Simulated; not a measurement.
Reactions of C$_{7}$H$_{12}$O$_{2}$, SMILES `CCC(C(C)=O)C(C)=O`.

Program: an electronic-structure code. Geometries: PBE0-D4/def2-TZVP. ΔE: electronic, gas phase. CCSD(T)/CBS adds triple-zeta CCSD(T) − MP2 to the extrapolated MP2 energy (def2 sets, frozen cores). This one scheme is used for every species. Functionals use def2-TZVPP. B3LYP here is the variant with VWN-RPA as its local correlation; programs differ in this. Elements past krypton have def2 core potentials. For Cd, I, Te outer-core shells are correlated without core-valence functions, which leaves a few kJ/mol of doubt a bond. One conformer a species, not always the lowest.

| reaction | CCSD(T)/CBS(def2) (kcal/mol) |
| --- | --- |
| `CCC(C(C)=O)C(C)=O` + `[OH][Cd][SH]` → `C[S][Cd][OH]` + `CC(=O)C(C)C(C)=O` | 6.4 |
| `CCC(C(C)=O)C(C)=O` + `O[SiH2][SiH2]O` → `CO[SiH2][SiH2]O` + `CC(=O)C(C)C(C)=O` | 13.9 |
| `CCC(C(C)=O)C(C)=O` + `[OH][AlH][I]` → `CC[O][AlH][I]` + `CC(=O)CC(C)=O` | ? |
| `CCC(C(C)=O)C(C)=O` + `OB(O)[TeH]` → `CC[Te]B(O)O` + `CC(=O)CC(C)=O` | -2.2 |
| `CCC(C(C)=O)C(C)=O` + H–F → `CC(=O)F` + `CCCC(C)=O` | -2.3 |

(1) Fill in the missing values. (Estimate.)

Largest T1 diagnostic: 0.015, for `[OH][Cd][SH]`.

Results:

(1) Computed: `CCC(C(C)=O)C(C)=O` + `[OH][AlH][I]` → `CC[O][AlH][I]` + `CC(=O)CC(C)=O`: +11.9 kcal/mol.

Wall times of runs on species here: PBE0-D4/def2-TZVP vibrational analysis (8 runs), 1.2 s to 3.7 min each. They ran on 2 to 8 threads of various Arm Neoverse and Intel Xeon processors (where recorded). Some shared hosts; development build.
